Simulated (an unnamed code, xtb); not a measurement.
PBE against PBE0 for SiF2Cl2, multiplicity 1. Each level is taken at its own relaxed geometries (xtb for GFN2-xTB; the unnamed code for the rest; where no basis is named, def2-TZVP; correlated levels with the program's default frozen cores; DFT functionals carry a dispersion term only where D3 is named).

The structure compared is the lowest at PBE0 among those that both levels reach and that pass the checks made (modes over 15 cm⁻¹, clear bonding, no singlet with degenerate open orbitals and, where defined, T1 under 0.022 for singlets or 0.03 for open shells and <S²> within 0.1 of the pure value). Its geometry at PBE0:

```xyz
5

Si     0.0557     0.0557     0.0072
F      1.2439     0.3116    -0.9878
F      0.1728     1.1051     1.1701
Cl    -1.6855     0.3240    -0.9557
Cl     0.2132    -1.7963     0.7664
```
Charge 0, spin multiplicity 1.

```tsv
quantity	GFN2-xTB	PBE	PBE0	MP2	PBE − PBE0
C2v saddle (square planar, trans Cl/F, Cl/F; mode on F atoms) above the C2v minimum (kcal/mol)	32.4	56.0	60.3	-	-4.4
mean Cl–Si bond (Å)	1.973	2.024	2.008	2.009	+0.016
mean F–Si bond (Å)	1.595	1.590	1.571	1.574	+0.019
highest mode (cm⁻¹)	874	947	995	1000	-48
harmonic zero-point energy (kcal/mol)	5.41	5.97	6.25	6.31	-0.28
```

A dash: no value is given; MP2 also has this saddle (imaginary mode 186i cm⁻¹).

Energy differences are electronic, without zero-point terms. The ab initio and DFT runs are restricted. MP2 started from a stationary point reached with PBE/def2-TZVP. Only some starts were tried; other isomers or loose complexes may lie lower. Modes are matched by rank, not by symmetry. 

PBE0 is itself an approximate functional, so these are differences between two approximations. Differences are taken before rounding.
Bonds are judged by distance (1.2 times the sum of covalent radii, 1.32 for bridging hydrogen, 1.5 where pieces are held stiffly; atoms across a flat four-ring of two O, N, S or halogen bridges, and doubly bridged s-block atoms, are not joined).
